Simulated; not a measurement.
One elementary step

Start structure (Si$_{4}$NH$_{13}$O, singlet), relaxed at PBE0-D4/def2-TZVP:

| atom | x (Å) | y (Å) | z (Å) |
| --- | --- | --- | --- |
| Si1 | -0.7349 | -0.6612 | -0.3120 |
| Si2 | 1.2236 | -1.8422 | 0.2301 |
| Si3 | -0.3622 | 0.7939 | -2.1072 |
| Si4 | -1.4756 | 0.5179 | 1.5815 |
| O5 | -1.9223 | -1.7050 | -0.8611 |
| H6 | 1.6980 | 1.1186 | 1.4029 |
| N7 | 1.3638 | 1.2929 | 0.4623 |
| H8 | 0.9951 | -3.3151 | 0.1541 |
| H9 | 2.3421 | -1.5140 | -0.6993 |
| H10 | 1.6900 | -1.5398 | 1.6138 |
| H11 | 1.0541 | 0.7243 | -2.5668 |
| H12 | -0.6352 | 2.2063 | -1.7168 |
| H13 | -1.2369 | 0.4607 | -3.2648 |
| H14 | -0.5212 | 0.3967 | 2.7208 |
| H15 | -2.7923 | -0.0035 | 2.0520 |
| H16 | -1.6458 | 1.9711 | 1.2952 |
| H17 | -2.2161 | -2.3897 | -0.2583 |
| H18 | 2.1623 | 1.2446 | -0.1599 |
| H19 | 1.0137 | 2.2435 | 0.4333 |

The step: Si₄H₁₀O ([OH][Si]([SiH3])([SiH3])[SiH3]) + NH₃ → Si₃NH₉O ([NH2][Si]([OH])([SiH3])[SiH3]) + SiH₄; bonds formed: Si1–N7, Si2–H6; bonds broken: Si1–Si2, H6–N7. Basis: def2-TZVPP and def2-QZVPP; cores frozen in the correlated methods. Extrapolation: Hartree–Fock as exp(−7.88 √X), correlation as X^−2.97. Energies below are by CCSD(T) at an estimated basis limit (MP2 extrapolated from triple and quadruple zeta, plus CCSD(T) − MP2 in triple zeta).

Problem. What are the electronic barrier and the energy of the step, from the start structure to the end structure? (To be estimated.)

Solution. The calculation gives: Barrier 1.599 eV; step energy -0.404 eV (downhill); reverse barrier, their difference, 2.003 eV. Barrier and step energy count from the start structure, the reverse barrier from the end structure.

The saddle point: One imaginary mode of 163i cm⁻¹.
```csv
pair,start (Å),saddle (Å),end (Å)
Si1–N7,2.97,1.91,1.71
Si2–H6,3.22,2.45,1.48
Si1–Si2,2.35,3.07,4.33
H6–N7,1.01,1.05,3.24
```

Zero-point energy (harmonic, PBE0-D4): ZPE is 3.453 eV at the start and 3.445 eV at the saddle, so the barrier goes from 1.599 to 1.590 eV.

First-order rate constant out of the start structure at 298 K by transition-state theory, with harmonic vibrational free energies alone and no tunnelling: ΔA‡ = 1.648 eV, so k = (kB T/h) exp(−ΔA‡/kB T) ≈ 10^-15 s⁻¹ (an order of magnitude at best: rotation, the number of equivalent paths and anharmonicity are left out).

No T1 diagnostic of these runs exceeds 0.015.

Labels in which every atom is bracketed show which atoms are joined, not bond orders.

For scale, one of the runs: CCSD(T)/def2-TZVPP, 412 basis functions, launched by `dft run in.yaml --threads 4 --pin off --events-out ev --progress --plain --max-ram 41984MiB --backend cuda --devices 0, --max-vram 37GiB`. Hardware: 4 CPU threads of an AMD EPYC 7R13 and a share of one NVIDIA H100, shared host. Wall time 19 s; peak host memory 0.91 GiB.
